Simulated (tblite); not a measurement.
C11H6S3.
SMILES with atom numbers: `[CH:1]#[C:2][c:3]1[cH:4][cH:5][c:6](-[c:7]2[cH:8][cH:9][c:10]([CH:11]=[S:12])[s:13]2)[s:14]1` (hydrogens: H15 on C1; H16 on C4; H17 on C5; H18 on C8; H19 on C9; H20 on C11)

Computed with GFN2-xTB (tblite), gas phase: L-BFGS steps from a force-field or distance-geometry start until the largest atomic force falls under 0.01 eV/Å.

Step 3: E = -986.1719 eV
```
atom  x, y, z in Å  |  force x, y, z in eV/Å
C1     -3.7230   -4.0283   -1.4981    0.008   0.036  -0.009
C2     -3.0705   -3.0991   -1.0968    0.135   0.124   0.102
C3     -2.3165   -2.0234   -0.5988    0.072   0.015  -0.113
C4     -2.7176   -1.0787    0.3172    0.153   0.052   0.078
C5     -1.7290   -0.1235    0.6042    0.123  -0.043  -0.150
C6     -0.5505   -0.3065   -0.1002    0.031  -0.099  -0.069
C7      0.6628    0.4594   -0.0758   -0.056   0.032   0.096
C8      1.8513    0.2737   -0.7754   -0.048   0.133   0.114
C9      2.8336    1.2284   -0.4923   -0.164   0.008   0.064
C10     2.4361    2.1849    0.4391   -0.253  -0.090   0.051
C11     3.0990    3.3047    0.9966    0.012  -0.247  -0.163
S12     4.6331    3.7218    0.5993   -0.046   0.028   0.036
S13     0.7935    1.8518    0.9565   -0.116  -0.011   0.024
S14    -0.6817   -1.7146   -1.1331   -0.089  -0.009   0.031
H15    -4.3097   -4.8276   -1.8544    0.117   0.135   0.056
H16    -3.6960   -1.1049    0.7719    0.134   0.078  -0.037
H17    -1.8686    0.6871    1.3008    0.032  -0.046  -0.047
H18     1.9835   -0.5411   -1.4720    0.005   0.116   0.084
H19     3.8138    1.2399   -0.9471   -0.171   0.006   0.091
H20     2.5514    3.9066    1.7300    0.120  -0.217  -0.240
```

Step 4: E = -986.1822 eV
```
atom  x, y, z in Å  |  force x, y, z in eV/Å
C1     -3.7225   -4.0271   -1.4981    0.136   0.211   0.070
C2     -3.0685   -3.0977   -1.0953    0.014  -0.035   0.024
C3     -2.3158   -2.0224   -0.6001    0.068   0.054  -0.052
C4     -2.7149   -1.0783    0.3185    0.135   0.012   0.018
C5     -1.7268   -0.1237    0.6018    0.066  -0.007  -0.070
C6     -0.5500   -0.3081   -0.1012    0.099  -0.065  -0.080
C7      0.6623    0.4599   -0.0743   -0.102   0.002   0.085
C8      1.8499    0.2758   -0.7734   -0.047   0.052   0.055
C9      2.8310    1.2291   -0.4909   -0.141  -0.013   0.041
C10     2.4320    2.1831    0.4397   -0.204  -0.047   0.062
C11     3.0988    3.3004    0.9941    0.031  -0.223  -0.161
S12     4.6320    3.7223    0.6001   -0.027   0.009   0.013
S13     0.7910    1.8516    0.9571   -0.136   0.004   0.048
S14    -0.6829   -1.7149   -1.1329   -0.026  -0.024  -0.013
H15    -4.3075   -4.8250   -1.8533    0.068   0.068   0.027
H16    -3.6931   -1.1035    0.7710    0.100   0.077  -0.013
H17    -1.8680    0.6857    1.2995    0.043  -0.038  -0.049
H18     1.9836   -0.5387   -1.4703   -0.003   0.111   0.084
H19     3.8103    1.2400   -0.9453   -0.138   0.013   0.080
H20     2.5541    3.9021    1.7249    0.064  -0.161  -0.167
```

Step 5: E = -986.2038 eV
```
atom  x, y, z in Å  |  force x, y, z in eV/Å
C1     -3.7178   -4.0185   -1.4964    0.197   0.280   0.109
C2     -3.0610   -3.0933   -1.0898   -0.086  -0.119  -0.048
C3     -2.3131   -2.0161   -0.6036    0.113  -0.008  -0.010
C4     -2.7033   -1.0785    0.3213   -0.008   0.071  -0.009
C5     -1.7193   -0.1227    0.5947    0.054  -0.065  -0.020
C6     -0.5441   -0.3140   -0.1068   -0.014  -0.002  -0.001
C7      0.6573    0.4609   -0.0675   -0.040  -0.027  -0.009
C8      1.8432    0.2813   -0.7669   -0.075  -0.041   0.013
C9      2.8199    1.2314   -0.4855   -0.145  -0.117  -0.023
C10     2.4147    2.1766    0.4430   -0.056   0.002   0.030
C11     3.0992    3.2812    0.9818    0.064  -0.020  -0.051
S12     4.6281    3.7237    0.6024    0.072  -0.068  -0.085
S13     0.7775    1.8513    0.9613   -0.158   0.031   0.097
S14    -0.6853   -1.7175   -1.1342    0.169  -0.045  -0.133
H15    -4.2987   -4.8151   -1.8492   -0.019  -0.052  -0.023
H16    -3.6809   -1.0967    0.7678    0.002   0.061   0.052
H17    -1.8642    0.6797    1.2933    0.062   0.085   0.029
H18     1.9835   -0.5275   -1.4618   -0.023  -0.031  -0.019
H19     3.7953    1.2407   -0.9371    0.008   0.040   0.025
H20     2.5640    3.8837    1.7048   -0.116   0.026   0.077
```

**Question.** Estimate the geometry and energy of step 6. (The exact step hangs on the optimiser's Hessian estimate; all steps are aligned on step 5, rigid shifts and turns removed.)

**Answer.** E = -986.2073 eV, largest force 0.192 eV/Å
```
atom  x, y, z in Å  |  force x, y, z in eV/Å
C1     -3.7158   -4.0153   -1.4956    0.071   0.100   0.031
C2     -3.0594   -3.0920   -1.0885   -0.014  -0.019  -0.013
C3     -2.3109   -2.0153   -0.6045    0.100   0.032   0.036
C4     -2.7014   -1.0775    0.3218    0.000   0.007  -0.071
C5     -1.7169   -0.1235    0.5929   -0.011   0.011   0.073
C6     -0.5436   -0.3152   -0.1077    0.050  -0.007  -0.035
C7      0.6561    0.4608   -0.0665   -0.090  -0.019   0.015
C8      1.8406    0.2818   -0.7653   -0.069  -0.105  -0.039
C9      2.8159    1.2302   -0.4848   -0.058  -0.054  -0.011
C10     2.4106    2.1752    0.4438   -0.027   0.008   0.020
C11     3.1000    3.2777    0.9791    0.028   0.030   0.000
S12     4.6286    3.7230    0.6015    0.060  -0.088  -0.093
S13     0.7728    1.8516    0.9634   -0.118   0.015   0.068
S14    -0.6833   -1.7186   -1.1363    0.153  -0.028  -0.112
H15    -4.2971   -4.8137   -1.8486    0.013  -0.005  -0.001
H16    -3.6786   -1.0945    0.7680   -0.011   0.055   0.056
H17    -1.8626    0.6800    1.2927    0.077   0.050  -0.005
H18     1.9832   -0.5260   -1.4607   -0.036  -0.043  -0.021
H19     3.7927    1.2415   -0.9353   -0.018   0.036   0.034
H20     2.5641    3.8807    1.7022   -0.100   0.024   0.070
```

The energy changes by -0.0036 eV. The first-order estimate −F·Δx gives -0.0046 eV and the mean of the old and new forces, exact on a quadratic surface, -0.0036 eV. The step makes an angle of 58° with the force vector and moves no atom by more than 0.005 Å.

What follows is the cost of the whole relaxation. On Arm Neoverse N1, 2 threads, no GPU, on a shared host, this took 0.8 s wall, 1.2 s CPU.
